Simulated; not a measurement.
Pb, 82 electrons, occupied as [Hg] 6p2. Method: Dirac Kohn-Sham, PBE, spin-unpolarised, spherical densities, finite nucleus; open shells fill j = l - 1/2 first; Fermi nuclear charge, rms radius 5.5012 fm; computed with a radial shooting solver on a logarithmic mesh with Libxc functionals.

Spin-orbit splittings of the eigenvalues, e(l+1/2) - e(l-1/2), with zeta = 2 splitting/(2l+1) and mean radii in bohr:

shell  occ.  splitting (eV)  zeta (eV)  <r> j=l-1/2  <r> j=l+1/2
2p        6            2189       1460      0.05488      0.06380
3p        6           488.4      325.6       0.1644       0.1807
3d       10           104.0      41.58       0.1570       0.1619
4p        6           119.6      79.70       0.3853       0.4198
4d       10           22.32      8.927       0.4246       0.4356
4f       14           5.031      1.437       0.4508       0.4571
5p        6           22.33      14.89       0.9130        1.005
5d       10           2.574      1.030        1.281        1.331
6p        2           1.370     0.9131        3.093        3.654

Cost: the run behind this needed 0.23 s on one thread (processor not recorded).
